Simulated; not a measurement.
Problem. Species: Hs+. Configuration: [Rn] 5f14 6d5 7s2. Calculated with a radial shooting solver on a logarithmic mesh with Libxc functionals: scalar-relativistic Kohn-Sham, Wu-Cohen GGA, spin-polarised, spherical densities, finite nucleus; open shells are filled with parallel spins first (spin-orbit coupling, left out, can overturn this in heavy ions); Fermi nuclear charge, rms radius 5.97 fm (estimated from 0.836 A^(1/3) + 0.57 fm). Some entries of the table are withheld. Estimate them.

orbital  occ.  eigenvalue (Ry)  r(max) (bohr)  <r^2> (bohr^2)
1s down     1        -12797.66       0.005805       0.0001598
1s up       1        -12797.66       0.005805       0.0001598
2s up       1        -2559.473        0.03683        0.002335
2s down     1        -2559.463        0.03683        0.002335
2p up       3        -1972.620        0.03347        0.002340
2p down     3        -1972.611        0.03347        0.002340
3s up       1        -679.0150         0.1060         0.01511
3s down     1        -679.0115         0.1060         0.01511
3p up       3        -521.5155         0.1133         0.01764
3p down     3        -521.5119         0.1133         0.01764
3d up       5        -418.1406        0.09359         0.01498
3d down     5        -418.1339        0.09359         0.01498
4s up       1        -189.9708         0.2348         0.06773
4s down     1        -189.9626         0.2348         0.06773
4p up       3        -138.9160         0.2598         0.08398
4p down     3        -138.9086         0.2598         0.08398
4d up       5        -99.54256         0.2623         0.09056
4d down     5        -99.53381         0.2624         0.09056
4f up       7        -61.86062         0.2219         0.08288
4f down     7        -61.85234         0.2219         0.08287
5s up       1        -47.61193         0.4706          0.2656
5s down     1        -47.59250         0.4706          0.2656
5p up       3        -30.81496         0.5346          0.3519
5p down     3        -30.79747         0.5347          0.3519
5d up       5        -16.76122         0.5903          0.4599
5d down     5        -16.74298         0.5903          0.4592
6s up       1         -8.44981         0.9538           1.176
6s down     1         -8.36059         0.9511           1.162
6p up       3         -4.24950          1.163             (1)
6p down     3         -4.08569          1.155             (2)
5f up       7              (3)         0.6698          0.7601
5f down     7              (4)         0.6693          0.7472
7s up       1              (5)          2.262           7.329
6d up       5         -1.12129          1.576           4.336
7s down     1              (6)          2.306           7.963
6d down     0         -0.91150          1.565           4.609

Solution. 
(1) 6p up <r^2> (bohr^2): 1.879
(2) 6p down <r^2> (bohr^2): 1.847
(3) 5f up eigenvalue (Ry): -3.89110
(4) 5f down eigenvalue (Ry): -3.84792
(5) 7s up eigenvalue (Ry): -1.22046
(6) 7s down eigenvalue (Ry): -1.04727

The run behind this took 0.29 s (wall time) on one thread (processor not recorded).
